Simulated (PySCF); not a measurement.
# Computed vibrations of [Ac(H2O)4]3+

[Ac(H2O)4]3+ (singlet). PySCF 2.14.0, RKS PBE0, Ac Stuttgart RSC 1997 with ECP60, O def2-SVP, H def2-SVP; non-relativistic Hamiltonian with scalar-relativistic core potentials where named; density fitting; no spin-orbit coupling. Central differences of gradients.

```xyz
13

Ac    0.0000    0.0000    0.0000
O     1.4432    1.4538    1.4538
H     1.8071    1.2589    2.3439
H     1.8071    2.3439    1.2589
O    -1.4432   -1.4538    1.4538
H    -1.8071   -1.2589    2.3439
H    -1.8071   -2.3439    1.2589
O     1.4432   -1.4538   -1.4538
H     1.8071   -2.3439   -1.2589
H     1.8071   -1.2589   -2.3439
O    -1.4432    1.4538   -1.4538
H    -1.8071    2.3439   -1.2589
H    -1.8071    1.2589   -2.3439
```

Run from Python with OMP_NUM_THREADS=4. Where DIIS fails, smearing, a level shift and second-order steps follow.
It took 3.5 min on 4 threads of Intel(R) Xeon(R) Platinum 8259CL CPU @ 2.50GHz (Skylake/Cascade Lake), with other jobs on the host.

Question: What are the harmonic wavenumbers and infrared intensities?

Answer: Modes are labelled in D2d; negative numbers are unstable modes, those under 60 cm⁻¹ near the noise; a finer grid moves soft modes by up to 10 cm⁻¹.
| cm⁻¹ | km/mol | symmetry |
| --- | --- | --- |
| -97 | – | a2 |
| -5 | – | e |
| -5 | – | e |
| 29 | 0.0 | b1 |
| 48 | 7.9 | b2 |
| 56 | 0.0 | a1 |
| 64 | 0.0 | b1 |
| 75 | 3.9 | e |
| 75 | 3.9 | e |
| 335 | 15.1 | e |
| 335 | 15.1 | e |
| 338 | 12.5 | b2 |
| 342 | 0.0 | a1 |
| 564 | 0.0 | a2 |
| 583 | 41.4 | e |
| 583 | 41.4 | e |
| 590 | 0.0 | b1 |
| 621 | 357.3 | e |
| 621 | 357.3 | e |
| 632 | 0.0 | a1 |
| 640 | 888.0 | b2 |
| 1679 | 179.0 | b2 |
| 1679 | 162.0 | e |
| 1679 | 162.0 | e |
| 1683 | 0.0 | a1 |
| 3659 | 527.9 | e |
| 3659 | 527.9 | e |
| 3659 | 578.3 | b2 |
| 3673 | 0.0 | a1 |
| 3702 | 0.0 | a2 |
| 3705 | 0.0 | b1 |
| 3705 | 703.6 | e |
| 3705 | 703.6 | e |

Question: Is this a minimum?

Answer: No: 1 unstable (and 2 more above −25 cm⁻¹, within the noise); the lowest moves the atoms so:
```
Ac   0.00  0.00  0.00
O    0.00 -0.01  0.01
H   -0.29  0.13  0.15
H    0.29 -0.15 -0.13
O    0.00 -0.01 -0.01
H   -0.29  0.13 -0.15
H    0.29 -0.15  0.13
O    0.00  0.01 -0.01
H    0.29  0.15  0.13
H   -0.29 -0.13 -0.15
O    0.00  0.01  0.01
H    0.29  0.15 -0.13
H   -0.29 -0.13  0.15
```
